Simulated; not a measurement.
Reactions of C2H5ClO2Si, SMILES `CO[Si]1(Cl)CO1`.

Isolated molecules relaxed with PBE0-D4/def2-TZVP; ΔE leaves out vibrations. CCSD(T)/CBS is the MP2 limit (def2-TZVPP, def2-QZVPP) plus CCSD(T) − MP2 in def2-TZVPP, frozen cores. This one scheme is used for every species. DFT in def2-TZVPP. B3LYP here is the variant with VWN-RPA as its local correlation; programs differ in this. For Ge outer-core shells are correlated without core-valence functions, which leaves a few kJ/mol of doubt a bond. Scalar relativity is left out up to krypton. One conformer a species, not always the lowest.

```json
{"reaction": "`CO[Si]1(Cl)CO1` + `[F][GeH2][CH2]Cl` → `C[CH](Cl)[GeH2][F]` + `O[Si]1(Cl)CO1`", "B3LYP-D4 (eV)": "-0.64", "ωB97X-V (eV)": "-0.67"}
{"reaction": "`CO[Si]1(Cl)CO1` + H₂ → `Cl[SiH]1CO1` + CH₃OH", "B3LYP-D4 (eV)": "0.93", "ωB97X-V (eV)": "0.89"}
{"reaction": "`CO[Si]1(Cl)CO1` → `Cl[SiH]1CO1` + `C=O`", "B3LYP-D4 (eV)": "2.14", "ωB97X-V (eV)": "2.23"}
{"reaction": "`CO[Si]1(Cl)CO1` + H–F → `F[Si]1(Cl)CO1` + CH₃OH", "B3LYP-D4 (eV)": "-0.28", "ωB97X-V (eV)": "-0.31"}
{"reaction": "`CO[Si]1(Cl)CO1` + `O[SiH3]` → `[SiH3]O[Si]1(Cl)CO1` + CH₃OH", "B3LYP-D4 (eV)": "-0.17", "ωB97X-V (eV)": "-0.16"}
```

Q: Give the CCSD(T)/CBS values in the same order. (Best estimate.)

A: Computed: -0.75, 0.92, 2.21, -0.26, -0.17 eV.

Largest T1 diagnostic: 0.015, for `C=O`.

Wall times of runs on species here (2 to 11 atoms): PBE0-D4/def2-TZVPP single point (12 runs), 0.05 to 6.5 s each on 2 to 4 threads; CCSD(T)/def2-TZVPP single point (12 runs), 0.1 s to 6.2 min each on 2 to 4 threads, plus one NVIDIA H100 GPU for one of the runs. They ran on various AMD EPYC, Arm Neoverse and Intel Xeon processors (where recorded). Some hosts and some GPUs were shared, so the times are rough. The program was a development build.
